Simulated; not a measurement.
Consider the ligand exchange at the Si–C bond: `O=C[SiH](O)CF` + H₂S → `O=C[SiH](O)S` + fluoromethane.

Gas-phase electronic energies from the program, PBE0-D4/def2-TZVP geometries. CCSD(T)/CBS adds triple-zeta CCSD(T) − MP2 to the extrapolated MP2 energy (def2 sets, frozen cores). This one scheme is used for every species. DFT in def2-TZVPP. Each species was taken in one conformer, which may not be the lowest.

| level | ΔE (eV) |
| --- | --- |
| ωB97X-V | -0.85 |
| PBE | -0.89 |
| r2SCAN | -0.92 |
| HF/def2-TZVPP | -0.89 |
| MP2/def2-TZVPP | -0.94 |
| SCS-MP2/def2-TZVPP | -0.90 |
| HF/def2-QZVPP | -0.89 |
| MP2/def2-QZVPP | -0.96 |

What does CCSD(T)/CBS give? (Estimate.)

Computed: -0.89 eV. The listed levels differ from it by 0.04, 0.00, -0.03, 0.00, -0.05, -0.01, 0.00, -0.07 eV.

Largest T1 diagnostic among the species: 0.014.

CCSD(T)/CBS has its own doubt, a few kJ/mol and more with outer-core shells, so smaller differences from it don't rank the levels.

Wall times of runs on species here: CCSD(T)/def2-TZVPP single point (4 runs), 0.3 s to 4.6 min each. They ran on 2 to 4 threads of Arm Neoverse V2 or Intel Xeon Platinum 8488C (where recorded). Some shared hosts; development build.
